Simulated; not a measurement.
Bk2+, configuration [Rn] 5f9 (the NIST ground configuration). All-electron calculation, scalar-relativistic Kohn-Sham, LDA (Slater exchange, Perdew-Wang correlation), spin-polarised, spherical densities, point nucleus; open shells are filled with parallel spins first (spin-orbit coupling, left out, can overturn this in heavy ions); hard spherical wall at 3 bohr. Program: a radial shooting solver on a logarithmic mesh with Libxc functionals.

Radial electron density D(r) = 4 pi r^2 rho(r):

r (bohr),D(r) (e/bohr),spin D(r)
0.0005181,12.93,-0.0000245
0.0005936,15.44,-0.0000291
0.00068,18.38,-0.0000345
0.0007853,22.06,-0.0000413
0.0008998,26.12,-0.0000486
0.001031,30.83,-0.0000570
0.001181,36.25,-0.0000666
0.001353,42.43,-0.0000774
0.001563,49.85,-0.0000901
0.00179,57.71,-0.000103
0.002051,66.36,-0.000118
0.00235,75.74,-0.000133
0.002692,85.69,-0.000148
0.003084,96.00,-0.000164
0.003562,107.0,-0.000181
0.004081,116.9,-0.000196
0.004676,126.0,-0.000211
0.005357,133.5,-0.000227
0.006137,139.1,-0.000244
0.007088,142.3,-0.000269
0.00812,142.5,-0.000303
0.009303,140.1,-0.000357
0.01066,135.6,-0.000442
0.01221,130.3,-0.000570
0.0141,125.7,-0.000771
0.01616,124.2,-0.00103
0.01851,127.5,-0.00137
0.02121,136.5,-0.00178
0.0243,150.6,-0.00222
0.02806,168.5,-0.00268
0.03215,183.8,-0.00301
0.03683,192.8,-0.00307
0.0422,192.2,-0.00253
0.04835,182.3,-0.000601
0.05539,167.6,0.00449
0.06397,155.5,0.0174
0.07329,154.6,0.0436
0.08396,165.3,0.0943
0.09619,180.7,0.183
0.1102,188.4,0.325
0.1273,178.4,0.538
0.1458,154.1,0.787
0.1671,129.4,1.04
0.1914,118.9,1.23
0.2193,125.5,1.27
0.2532,137.4,1.08
0.2901,135.7,0.704
0.3324,115.3,0.267
0.3808,85.67,-0.00487
0.4363,61.45,0.130
0.5039,49.56,0.863
0.5773,47.19,2.03
0.6614,45.27,3.35
0.7578,39.78,4.43
0.8682,32.04,4.97
0.9946,24.97,4.89
1.149,19.61,4.26
1.316,15.91,3.36
1.508,12.51,2.41
1.727,8.979,1.55
1.979,5.554,0.871
2.286,2.543,0.371
2.619,0.6761,0.0956

D(r) has 4 maxima, at r = 0.00768, 0.0393, 0.110, 0.268 bohr, and minima at 0.0159, 0.0693, 0.193 bohr, inside which lie 1.83, 10.79, 30.23 electrons.

Timing: the calculation behind this took 0.39 s of wall time on one thread of Intel Xeon Platinum 8488C. The host was shared with other jobs.
